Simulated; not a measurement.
Input:
A basis named .json is the Basis Set Exchange file of that set.

Input:
```yaml
crystal:
  periodic: [false, false, false]
  atoms:
    - {symbol: Hg, position_ang: [0.00000000, 0.00000000, 0.00000000]}
    - {symbol: Cl, position_ang: [-0.00000000, -0.00000000, -2.28483868]}
    - {symbol: Cl, position_ang: [0.00000000, 0.00000000, 2.28483868]}
basis:
  gaussian:
    orbitals: def2-TZVPP
    fitting: {mean_field: def2-universal-jkfit, correlation: def2-TZVPP-RIFIT.json}
magnetization: {spin_polarized: false}
correlation: {method: mp2, electrons: outside_noble_gas}
```

Q: Predict the final energy.

A: -1072.42552 Eh (RI-MP2/def2-TZVPP). The basis has 143 functions.
